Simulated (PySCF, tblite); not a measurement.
Isomers of C7H6N2O. Computed with GFN2-xTB (tblite): harmonic, unscaled wavenumbers at the GFN2-xTB geometry, gas phase. Errors from tens to a few hundred cm⁻¹ against measured bands are possible. One conformer each.

Electronic energies: PBE0/pcSseg-1 single points on the GFN2-xTB geometries (PySCF, gas phase).

```
                   SMILES  electronic energy, lowest = 0 (kJ/mol)
        C#Cc1nnc(C2CC2)o1                                   299.5
           Nc1coc2cnccc12                                     0.0
N#C[C@@]12CCC[C@]1(C#N)O2                                   158.8
            C#Cc1cnncc1OC                                   298.4
```

**Question.** How do GFN2-xTB zero-point energies change the relative energies?

**Answer.** 
| SMILES | ZPE (kJ/mol) | of it from modes above 1550 cm⁻¹ | electronic (kJ/mol) | with ZPE, lowest = 0 (kJ/mol) | lowest mode (cm⁻¹) | rings |
| --- | --- | --- | --- | --- | --- | --- |
| Nc1coc2cnccc12 | 309.7 | 144.2 | 0.0 | 0.0 | 155 | 2 |
| N#C[C@@]12CCC[C@]1(C#N)O2 | 307.1 | 136.6 | 158.8 | 156.2 | 88 | 2 |
| C#Cc1cnncc1OC | 298.2 | 124.1 | 298.4 | 286.9 | 101 | 1 |
| C#Cc1nnc(C2CC2)o1 | 302.7 | 135.8 | 299.5 | 292.5 | 44 | 2 |

The zero-point energies span 11.5 kJ/mol, from `C#Cc1cnncc1OC` to `Nc1coc2cnccc12`. The order is unchanged.

**Question.** And how do the electronic energies of GFN2-xTB itself compare?

**Answer.** `Nc1coc2cnccc12` 0.0; `N#C[C@@]12CCC[C@]1(C#N)O2` 231.5; `C#Cc1cnncc1OC` 262.2; `C#Cc1nnc(C2CC2)o1` 238.2 kJ/mol, lowest = 0. Against the energies above, taken from the same isomer `Nc1coc2cnccc12`, the largest difference is 72.7 kJ/mol.

Wall-clock times with 16 atoms in the input, where recorded: PBE0/pcSseg-1 NMR shielding in PySCF (4 runs), 24 s to 1.9 min each. They ran on one thread of Arm Neoverse V2 (where recorded). The times give a sense of scale. Some hosts were shared, so the times are rough.
